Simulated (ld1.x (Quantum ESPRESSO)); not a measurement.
**Cutoff test, iron, PAW**

* Element: iron
* Generator: ld1.x (Quantum ESPRESSO) 7.5
* Type: PAW
* Functional: PBE
* Relativity: scalar-relativistic
* Frozen core: [Ne]
* Valence charge: 16
* Reference configuration: 3s2 3p6 3d6 4s2 4p0
* Partial waves: 3s (bound): rcut 1.10, rcutus 1.15 bohr; 4s (bound): rcut 1.10, rcutus 1.15 bohr; 3p (bound): rcut 1.70, rcutus 1.80 bohr; 4p (bound, empty): rcut 1.70, rcutus 1.80 bohr; 3d (bound): rcut 1.05, rcutus 1.45 bohr; 3d channel at 1.3 Ry: rcut 1.05, rcutus 1.45 bohr
* Local potential: all-electron potential smoothed inside 1.60 bohr (lloc = -1)
* Core correction: Bessel-smoothed model core inside 1.10 bohr
* Augmentation charge: GAUSS, radius 0.85 bohr

The pseudo-atom Hamiltonian at the reference potential is diagonalised in spherical Bessel functions j_l(qr) that vanish at 20 bohr, with q² up to the cutoff. All-electron valence levels (Ry): 3s -6.9102, 4s -0.3889, 3p -4.4131, 4p -0.0974, 3d -0.5516.

**Question.** How do the lowest levels (Ry) of each channel move with the cutoff, and are there ghosts?

**Answer.**

```csv
cutoff (Ry),s #1,s #2,p #1,p #2,d #1,d #2,f #1,Σ f·Δε (mRy)
8,-5.7546,-0.2794,-4.0966,-0.0389,0.0552,0.1272,0.1111,8069.9
18,-6.7490,-0.3640,-4.4015,-0.0539,-0.1753,0.0628,0.1111,2699.6
30,-6.8902,-0.3820,-4.4126,-0.0753,-0.4711,0.0604,0.1111,540.1
50,-6.9098,-0.3883,-4.4130,-0.0965,-0.5506,0.0600,0.1111,8.5
70,-6.9100,-0.3889,-4.4130,-0.0973,-0.5511,0.0600,0.1111,3.5
110,-6.9102,-0.3889,-4.4131,-0.0974,-0.5515,0.0600,0.1111,0.5
400,-6.9102,-0.3889,-4.4131,-0.0974,-0.5516,0.0600,0.1111,0.0
```

Result: no extra level below or beside the all-electron valence levels (s, p, d, f tested); 10 mRy is reached at 50 Ry and 1 mRy at 90 Ry.

Test run stopped at test 3 of 7 (negative rho).

The run behind this took 1.9 s on one thread (processor not recorded).
